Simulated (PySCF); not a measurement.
How methods differ on the ionisation energy of Pu⁷⁵⁺

Pu⁷⁵⁺ [Ar] 3d1 (2D) → Pu⁷⁶⁺ [Ar] (1S), as a difference of total energies. Computed with PySCF 2.14 in an even-tempered Gaussian basis (17 s from 25 bohr⁻², ratio 2.5; 13 p from 33 bohr⁻², ratio 2.5; 7 d from 33 bohr⁻², ratio 2.5; 4 f from 110 bohr⁻², ratio 2.7; 3 g from 170 bohr⁻², ratio 2.7), with scalar relativity by spin-free X2C-1e. Correlated levels: outer shells: [Ne] frozen; virtual orbitals above 40 to 60 times the deepest correlated orbital energy dropped. The calculations carry no spin-orbit coupling.

| method | ionisation energy (eV) |
| --- | --- |
| UHF | 9569.2 |
| LDA | 9568.6 |
| PBE | 9571.3 |
| PBE0 | 9571.2 |
| r2SCAN | 9572.4 |
| BP86 | 9572.4 |
| r2SCANh | 9572.3 |
| MP2 (outer shells) | 9569.0 |
| SCS-MP2 (outer shells) | 9569.0 |

A first-order spin-orbit estimate (lowest level to lowest level, LS coupling) adds 139.4 eV.

Breit and QED terms and the two-electron picture change are absent.

First order in ζ underestimates the shift of j = l − 1/2 levels at high Z.

For comparison: 9700 ± 100 eV (theoretical estimate listed by NIST; NIST Atomic Spectra Database, ionization energies).
